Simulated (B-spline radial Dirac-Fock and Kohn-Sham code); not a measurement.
## Subshell photoionisation cross sections of Es⁵⁺ against photon energy

System: the Es⁵⁺ ion in the configuration [Rn] 5f8.

Method: Dirac-Hartree-Slater photoionisation with all multipoles and Dirac-Fock thresholds. Computed with a radial finite-basis atomic code. Values are in kb; a dash marks an energy below the computed threshold. Values for outer subshells far above threshold carry numerical ripple of a few per cent.

| hν (eV) | 1s | 3p3/2 | 4p1/2 | 5f7/2 | 6s |
| --- | --- | --- | --- | --- | --- |
| 145 | – | – | – | 2050 | 68.2 |
| 387 | – | – | – | 161 | 18.1 |
| 1486.9 | – | – | – | 33.6 | 2.82 |
| 1630 | – | – | – | 26.9 | 2.46 |
| 2000 | – | – | 15.6 | 16.0 | 1.81 |
| 8590 | – | 24.2 | 3.23 | 0.142 | 0.159 |
| 17479.3 | – | 5.04 | 0.859 | 0.00836 | 0.0426 |
| 18000 | – | 4.70 | 0.809 | 0.00740 | 0.0403 |
| 22900 | – | 2.60 | 0.486 | 0.00267 | 0.0250 |
| 59318.2 | – | 0.196 | 0.0523 | 3.98e-05 | 0.00338 |
| 80000 | – | 0.0822 | 0.0245 | 1.03e-05 | 0.00173 |
| 89800 | – | 0.0583 | 0.0181 | 6.11e-06 | 0.00133 |
| 100000 | – | 0.0423 | 0.0137 | 3.77e-06 | 0.00104 |
| 150000 | 0.882 | 0.0125 | 0.00470 | 6.28e-07 | 0.000402 |
| 200000 | 0.435 | 0.00525 | 0.00219 | 1.82e-07 | 0.000203 |

At 200000 eV the multipoles beyond E1 give 20.4 % of 1s, 51.6 % of 3p3/2, 45.3 % of 4p1/2, 85.2 % of 5f7/2, 26.5 % of 6s.
